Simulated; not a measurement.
Reactions of `C#[C][AlH][NH2]`.

Computed with an electronic-structure code on PBE0-D4/def2-TZVP structures; ΔE is electronic, products minus reactants. CCSD(T)/CBS adds triple-zeta CCSD(T) − MP2 to the extrapolated MP2 energy (def2 sets, frozen cores). This one scheme is used for every species. DFT in def2-TZVPP. For Se outer-core shells are correlated without core-valence functions, which leaves a few kJ/mol of doubt a bond. Scalar relativity is left out up to krypton. One conformer a species, not always the lowest.

```json
{"reaction": "`C#[C][AlH][NH2]` + `FCC=[Se]` → `[NH2][AlH][CH2]C=[Se]` + `C#CF`", "B2PLYP (kJ/mol)": "89", "CCSD(T)/CBS(def2) (kJ/mol)": "91"}
{"reaction": "`C#[C][AlH][NH2]` + `C=N` → `C=[N][AlH][NH2]` + acetylene", "B2PLYP (kJ/mol)": "-3", "CCSD(T)/CBS(def2) (kJ/mol)": "0"}
{"reaction": "`C#[C][AlH][NH2]` + `O=C(S)[SeH]` → `[NH2][AlH][SeH]` + `C#CC(=O)S`", "B2PLYP (kJ/mol)": "-59", "CCSD(T)/CBS(def2) (kJ/mol)": "-60"}
{"reaction": "`C#[C][AlH][NH2]` + H₂O → `[NH2][AlH][OH]` + acetylene", "B2PLYP (kJ/mol)": "-74", "CCSD(T)/CBS(def2) (kJ/mol)": "-68"}
```

Largest T1 diagnostic: 0.017, for `C#CC(=O)S`.

Wall-clock times of runs on species here (3 to 11 atoms): PBE0-D4/def2-TZVPP single point (12 runs), 0.2 to 8 s each; PBE0-D4/def2-TZVP vibrational analysis (12 runs), 0.8 s to 6.6 min each. They ran on 2 to 4 threads of various AMD EPYC, Arm Neoverse and Intel Xeon processors (where recorded). Some hosts were shared, and the program was a development build.
